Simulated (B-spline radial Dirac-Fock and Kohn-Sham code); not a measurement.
## Core and valence levels of Fr³³⁺

System: francium as Fr³³⁺, configuration 1s2 2s2 2p6 3s2 3p6 3d10 4s2 4p6 4d10 4f8; nuclear rms radius 5.6951 fm (A = 223).

The computed values come from a radial finite-basis atomic code: Dirac-Fock ΔSCF + Breit + QED. The model has no electron correlation. Energies are counted from the vacuum level.

All terms are in eV, carry their sign (relaxation lowers the binding energy) and add up to the binding energy; ⟨r⟩ is the mean radius of the orbital in the initial state.

```
subshell  −ε (Koopmans)  relaxation    Breit  self-energy  vacuum polarisation  binding energy  ⟨r⟩ (bohr)
      1s       102991.9      -79.04  -395.38      -273.24                63.06        102307.3       0.015
      2s        19935.1      -39.84   -48.16       -43.08                 9.49         19813.5       0.061
   2p1/2        19201.8      -45.12   -79.37        -2.71                 0.89         19075.5       0.050
   2p3/2        16287.8      -40.18   -44.46        -3.85                -0.29         16199.0       0.060
      3s         5840.5      -15.97    -9.74       -10.18                 2.21          5806.9       0.159
   3p1/2         5510.6      -17.23   -16.19        -0.91                 0.23          5476.5       0.150
   3p3/2         4837.5      -14.97    -8.62        -1.04                -0.08          4812.8       0.167
   3d3/2         4311.5      -17.90    -7.36         0.63                -0.09          4286.8       0.145
   3d5/2         4172.4      -17.10    -4.97         0.27                -0.09          4150.5       0.150
      4s         2232.9       -3.25    -2.64        -2.86                 0.62          2224.8       0.340
   4p1/2         2084.8       -3.38    -4.28        -0.25                 0.07          2076.9       0.338
   4p3/2         1898.2       -2.70    -2.17        -0.29                -0.02          1893.0       0.368
   4d3/2         1658.3       -2.94    -1.67         0.16                -0.02          1653.8       0.362
   4d5/2         1621.9       -2.71    -1.05         0.06                -0.02          1618.2       0.370
      4f         1321.4       -3.21    -0.21         0.11                -0.02          1318.1       0.353
```

For the deepest level, K (1s), the Breit terms make up -0.386 % of the binding energy, QED -0.205 % and orbital relaxation -0.077 %.

Spin-orbit splittings: 2p 2876.5 eV, 3p 663.7 eV, 3d 136.3 eV, 4p 183.9 eV, 4d 35.68 eV.

Going to the tabulated ground configuration of the next ion removes an electron from N6,7 (4f), computed at 1318.1 eV. NIST lists 1320 ± 70 eV as the ionisation energy of this species (theoretical), +1.92 eV from the computed value, within the stated uncertainty.
